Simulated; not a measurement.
All-electron atom: Si+ in [Ne] 3s2 3p0.5 4f0.5 (fractional occupations, a model configuration). Calculated with a radial shooting solver on a logarithmic mesh with Libxc functionals: non-relativistic Kohn-Sham, TASK exchange with Perdew-Wang LDA correlation, spin-unpolarised, spherical densities, point nucleus; meta-GGA in the generalised Kohn-Sham scheme.

Normalised radial functions P(r) = r R(r), r in bohr:

r              3s       3p      4f
0.004138   0.0309   0.0004  0.0000
0.005564   0.0407   0.0007  0.0000
0.00748    0.0532   0.0012  0.0000
0.01006    0.0689   0.0022  0.0000
0.01352    0.0881   0.0039  0.0000
0.01803    0.1100   0.0067  0.0000
0.02425    0.1347   0.0116  0.0000
0.0326     0.1592   0.0198  0.0000
0.04383    0.1786   0.0332  0.0000
0.05892    0.1850   0.0543  0.0000
0.07859    0.1684   0.0848  0.0000
0.1057     0.1163   0.1285  0.0000
0.1421     0.0215   0.1833  0.0000
0.191     -0.1106   0.2432  0.0000
0.2568    -0.2510   0.2918  0.0000
0.3425    -0.3410   0.3023  0.0000
0.4605    -0.3192   0.2440  0.0001
0.6191    -0.1409   0.0959  0.0003
0.8323     0.1603  -0.1275  0.0008
1.11       0.4779  -0.3769  0.0019
1.493      0.7296  -0.6175  0.0047
2.007      0.7482  -0.7097  0.0102
2.698      0.5395  -0.6015  0.0209
3.627      0.2621  -0.3510  0.0369
4.838      0.0787  -0.1430  0.0908
6.505      0.0127  -0.0373  0.1882
8.745      0.0010  -0.0053  0.2796
11.76      0.0000  -0.0003  0.3364
15.81      0.0000  0.0000  0.2360
21.08      0.0000  0.0000  0.0964
28.35      0.0000  0.0000  0.0201
38.11      0.0000  0.0000  0.0016

3s: eigenvalue -22.874 eV, 2 radial nodes at r = 0.150, 0.718 bohr, <r> = 2.06 bohr, 90 % of the charge inside 3.06 bohr. 3p: eigenvalue -14.559 eV, 1 radial node at r = 0.709 bohr, <r> = 2.33 bohr, 90 % of the charge inside 3.50 bohr. 4f: eigenvalue -1.588 eV, 0 radial nodes, <r> = 12.3 bohr, 90 % of the charge inside 17.2 bohr.

Cost: the run behind this took 0.13 s of wall time on one thread (processor not recorded).
